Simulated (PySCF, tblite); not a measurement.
Isomers of [C6H14P]+ (charge +1), one GFN2-xTB conformer each. Single-point energies are computed at PBE0/pcSseg-1 (PySCF, gas phase, no added dispersion term), electronic only.

```tsv
SMILES	GFN2-xTB relative energy (kJ/mol)
C=C[P+](C)(C)CC	57.6
C1CCC[PH2+]CC1	0.0
CC(C)[PH2+]C1CC1	84.5
CC[C@@H]1C[P@@H+]1CC	126.0
CC[C@@H]1[PH2+][C@@H]1CC	146.6
C[C@@H]1C[P@@H+](C)[C@@H]1C	35.8
```

Conformers: `[CH2:1]=[CH:2][P+:3]([CH3:4])([CH3:5])[CH2:6][CH3:7]` (charge +1) with C1–C2–P3–C4 -7°, C2–P3–C6–C7 -62°; `[CH2:1]1[CH2:2][CH2:3][CH2:4][PH2+:5][CH2:6][CH2:7]1` (charge +1) with C7–C1–C2–C3 -108°, C1–C2–C3–C4 74°, C2–C3–C4–P5 -49°, C3–C4–P5–C6 65°; `[CH3:1][CH:2]([CH3:3])[PH2+:4][CH:5]1[CH2:6][CH2:7]1` (charge +1) with C1–C2–P4–C5 -62°, C2–P4–C5–C6 94°; `[CH3:1][CH2:2][C@@H:3]1[CH2:4][P@@H+:5]1[CH2:6][CH3:7]` (charge +1) with C1–C2–C3–C4 151°, C4–P5–C6–C7 -175°; `[CH3:1][CH2:2][C@@H:3]1[PH2+:4][C@@H:5]1[CH2:6][CH3:7]` (charge +1) with C1–C2–C3–P4 -75°, P4–C5–C6–C7 -174°; `[CH3:1][C@@H:2]1[CH2:3][P@@H+:4]([CH3:5])[C@@H:6]1[CH3:7]` (charge +1) with C1–C2–C3–P4 -99°, C2–C3–P4–C5 -137°, C3–P4–C6–C7 141°, C1–C2–C6–P4 97°.

Problem. What does PBE0/pcSseg-1 give for the same structures?

Solution. 
```json
{"SMILES": "C=C[P+](C)(C)CC", "PBE0/pcSseg-1 E (Eh)": "-577.71805", "PBE0/pcSseg-1 (kJ/mol)": "0.0", "GFN2-xTB (kJ/mol)": "57.6", "point group": "C1"}
{"SMILES": "C1CCC[PH2+]CC1", "PBE0/pcSseg-1 E (Eh)": "-577.70869", "PBE0/pcSseg-1 (kJ/mol)": "24.6", "GFN2-xTB (kJ/mol)": "0.0", "point group": "C1"}
{"SMILES": "C[C@@H]1C[P@@H+](C)[C@@H]1C", "PBE0/pcSseg-1 E (Eh)": "-577.70332", "PBE0/pcSseg-1 (kJ/mol)": "38.7", "GFN2-xTB (kJ/mol)": "35.8", "point group": "C1"}
{"SMILES": "CC(C)[PH2+]C1CC1", "PBE0/pcSseg-1 E (Eh)": "-577.67896", "PBE0/pcSseg-1 (kJ/mol)": "102.6", "GFN2-xTB (kJ/mol)": "84.5", "point group": "C1"}
{"SMILES": "CC[C@@H]1C[P@@H+]1CC", "PBE0/pcSseg-1 E (Eh)": "-577.67555", "PBE0/pcSseg-1 (kJ/mol)": "111.6", "GFN2-xTB (kJ/mol)": "126.0", "point group": "C1"}
{"SMILES": "CC[C@@H]1[PH2+][C@@H]1CC", "PBE0/pcSseg-1 E (Eh)": "-577.65350", "PBE0/pcSseg-1 (kJ/mol)": "169.5", "GFN2-xTB (kJ/mol)": "146.6", "point group": "C1"}
```

GFN2-xTB puts C1CCC[PH2+]CC1 lowest instead; measured from each level's own lowest isomer, the values differ by up to 57.6 kJ/mol (C=C[P+](C)(C)CC: 57.6 against 0.0). As drawn, the highest has a three-membered ring, which the lowest lacks. Neighbours under 21 kJ/mol apart (C1CCC[PH2+]CC1 and C[C@@H]1C[P@@H+](C)[C@@H]1C; CC(C)[PH2+]C1CC1 and CC[C@@H]1C[P@@H+]1CC) can change places with a better method, another conformer or zero-point energy.

Problem. Which frontier levels and rotational constants go with these structures?

Solution. 
```tsv
SMILES	HOMO (eV, PBE0/pcSseg-1)	LUMO (eV)	A, B, C (MHz)
C=C[P+](C)(C)CC	-12.85	-5.20	2123, 1882, 1456
C1CCC[PH2+]CC1	-13.27	-4.12	2435, 2434, 1407
C[C@@H]1C[P@@H+](C)[C@@H]1C	-13.33	-4.70	3216, 1718, 1301
CC(C)[PH2+]C1CC1	-13.26	-4.08	4552, 1196, 1026
CC[C@@H]1C[P@@H+]1CC	-13.28	-5.12	2656, 1592, 1141
CC[C@@H]1[PH2+][C@@H]1CC	-13.12	-6.77	2422, 1549, 1057
```

Problem. What happens when harmonic zero-point energies from GFN2-xTB frequencies are added?

Solution. 
```json
{"SMILES": "C=C[P+](C)(C)CC", "ZPE (kJ/mol)": "472.8", "electronic (kJ/mol)": "0.0", "with ZPE (kJ/mol)": "0.0"}
{"SMILES": "C1CCC[PH2+]CC1", "ZPE (kJ/mol)": "486.9", "electronic (kJ/mol)": "24.6", "with ZPE (kJ/mol)": "38.7"}
{"SMILES": "C[C@@H]1C[P@@H+](C)[C@@H]1C", "ZPE (kJ/mol)": "480.0", "electronic (kJ/mol)": "38.7", "with ZPE (kJ/mol)": "45.9"}
{"SMILES": "CC(C)[PH2+]C1CC1", "ZPE (kJ/mol)": "476.2", "electronic (kJ/mol)": "102.6", "with ZPE (kJ/mol)": "106.1"}
{"SMILES": "CC[C@@H]1C[P@@H+]1CC", "ZPE (kJ/mol)": "478.3", "electronic (kJ/mol)": "111.6", "with ZPE (kJ/mol)": "117.1"}
{"SMILES": "CC[C@@H]1[PH2+][C@@H]1CC", "ZPE (kJ/mol)": "473.5", "electronic (kJ/mol)": "169.5", "with ZPE (kJ/mol)": "170.2"}
```

The zero-point energies span 14.1 kJ/mol. The order is unchanged.

Wall-clock times with 21 atoms in the input, where recorded: PBE0/pcSseg-1 NMR shielding in PySCF (6 runs), 27 to 95 s each. They ran on one thread of Arm Neoverse V1 (where recorded). Each time covers all that its run computed. Some hosts were shared with other jobs.
